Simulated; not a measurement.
`C[Se][SnH3]` + `CO[SiH](C)F` → `CO[SiH](F)[Se]C` + `[CH3][SnH3]`  (redistribution)

Computed with an electronic-structure code on PBE0-D4/def2-TZVP structures; ΔE is electronic, products minus reactants. CBS: MP2 limit from def2 TZ/QZ plus the TZ coupled-cluster correction, frozen cores. Functionals use def2-TZVPP. def2 core potentials past Kr. For Se, Sn outer-core shells are correlated without core-valence functions, which leaves a few kJ/mol of doubt a bond. Scalar relativity is left out up to krypton. Each species was taken in one conformer, which may not be the lowest.

| species | PBE0 energy (Eh) |
| --- | --- |
| `C[Se][SnH3]` | -2657.25478 |
| `CO[SiH](C)F` | -544.82314 |
| `CO[SiH](F)[Se]C` | -2946.10841 |
| `[CH3][SnH3]` | -255.95310 |

Work out ΔE.

ΔE = (-2946.10841) + (-255.95310) − (-2657.25478) − (-544.82314) = 0.01641 Eh = +43.1 kJ/mol. CCSD(T)/CBS gives +40.4 kJ/mol.

Largest T1 diagnostic among the species: 0.012.

The D4 term adds −3.5 kJ/mol with B3LYP and −1.9 kJ/mol with PBE0; it sums over pairs of atoms, weighted by their polarisabilities, and B3LYP, whose exchange is more repulsive, gets the larger term. In def2-TZVPP, CCSD(T) changes the Hartree–Fock value by −16.6 kJ/mol (the triples alone add −2.3 kJ/mol) and MP2 changes it by −17.7 kJ/mol.

B3LYP here is the variant with VWN-RPA as its local correlation; programs differ in this.

Wall-clock times of runs on species here (8 to 13 atoms): PBE0-D4/def2-TZVPP single point (4 runs), 0.95 to 4.8 s each on 2 to 4 threads, plus one NVIDIA H100 GPU for one of the runs; PBE0-D4/def2-TZVP vibrational analysis (3 runs), 30 s to 2.8 min each on 2 to 4 threads. They ran on AMD EPYC 7R13 or Arm Neoverse V1 (where recorded). Some hosts and some GPUs were shared with other jobs. The program was a development build.
